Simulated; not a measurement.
Reactions of BClFH3OSi (`B[Si](O)(F)Cl`).

Program: an electronic-structure code. Geometries: PBE0-D4/def2-TZVP. ΔE: electronic, gas phase. CCSD(T)/CBS is the MP2 limit (def2-TZVPP, def2-QZVPP) plus CCSD(T) − MP2 in def2-TZVPP, frozen cores. This one scheme is used for every species. DFT in def2-TZVPP. For Ga, Ge, V outer-core shells are correlated without core-valence functions, which leaves a few kJ/mol of doubt a bond. Scalar relativity is left out up to krypton. One conformer a species, not always the lowest.

```
                                                                                  reaction  CCSD(T)/CBS(def2) (eV)
                   `B[Si](O)(F)Cl` + `N[SiH2]O[SiH3]` → `BO[SiH2]N` + `O[Si](F)([SiH3])Cl`                       ?
                                     `B[Si](O)(F)Cl` + `C=NBC` → `C=N[Si](O)(F)Cl` + `BBC`                    0.48
                             `B[Si](O)(F)Cl` + `[SiH3]NCS` → `O[Si](F)(Cl)CS` + `BN[SiH3]`                   -2.52
                        `B[Si](O)(F)Cl` + `C[NH][GeH3]` → `B[SiH](O)F` + `C[NH][GeH2][Cl]`                    0.27
                                   `B[Si](O)(F)Cl` + `OB1CN1` → `O[Si](O)(F)Cl` + `BB1CN1`                   -0.40
                                         `B[Si](O)(F)Cl` + CH₃NH₂ → `CN[Si](O)(F)Cl` + BH₃                   -0.95
`B[Si](O)(F)Cl` + `[NH2][V](=[O])([OH])[OH]` → `B[Si](O)(O)F` + `[NH2][V](=[O])([OH])[Cl]`                       ?
                `B[Si](O)(F)Cl` + `O[SiH](F)N[SiH3]` → `B[SiH](F)Cl` + `O[SiH2]N[SiH](O)F`                       ?
 `B[Si](O)(F)Cl` + `[OH][Ga]([F])[O][SiH3]` → `O[Si](F)(Cl)O[SiH3]` + `[BH2][Ga]([OH])[F]`                   -0.96
             `B[Si](O)(F)Cl` + `C[C@H]1C[Si@H]1Cl` → `B[C@H]1C[Si@H]1Cl` + `C[Si](O)(F)Cl`                   -1.38
```

Task: Fill in the missing values. (An estimate is asked.)

Result: Computed: `B[Si](O)(F)Cl` + `N[SiH2]O[SiH3]` → `BO[SiH2]N` + `O[Si](F)([SiH3])Cl`: -0.55 eV; `B[Si](O)(F)Cl` + `[NH2][V](=[O])([OH])[OH]` → `B[Si](O)(O)F` + `[NH2][V](=[O])([OH])[Cl]`: -0.57 eV; `B[Si](O)(F)Cl` + `O[SiH](F)N[SiH3]` → `B[SiH](F)Cl` + `O[SiH2]N[SiH](O)F`: +0.10 eV.

Largest T1 diagnostic: 0.033, for `[NH2][V](=[O])([OH])[OH]`, so its coupled-cluster energy is less sure.

Wall-clock times of runs on species here (4 to 12 atoms): PBE0-D4/def2-TZVPP single point (31 runs), 0.45 to 14 s each on 2 to 4 threads, plus one NVIDIA H100 GPU for 2 of the runs; MP2/def2-QZVPP single point (29 runs), 2.7 to 35 s each on 2 to 4 threads, plus one NVIDIA H100 GPU for 2 of the runs; PBE0-D4/def2-TZVP relaxation (31 runs), 2 s to 3.1 min each on 2 to 4 threads, plus one NVIDIA H100 GPU for 3 of the runs; PBE0-D4/def2-TZVP vibrational analysis (23 runs), 3.5 s to 2.9 min each on 2 to 4 threads. They ran on various AMD EPYC, Arm Neoverse and Intel Xeon processors (where recorded). Some hosts and some GPUs were shared, so the times are rough. The program was a development build.
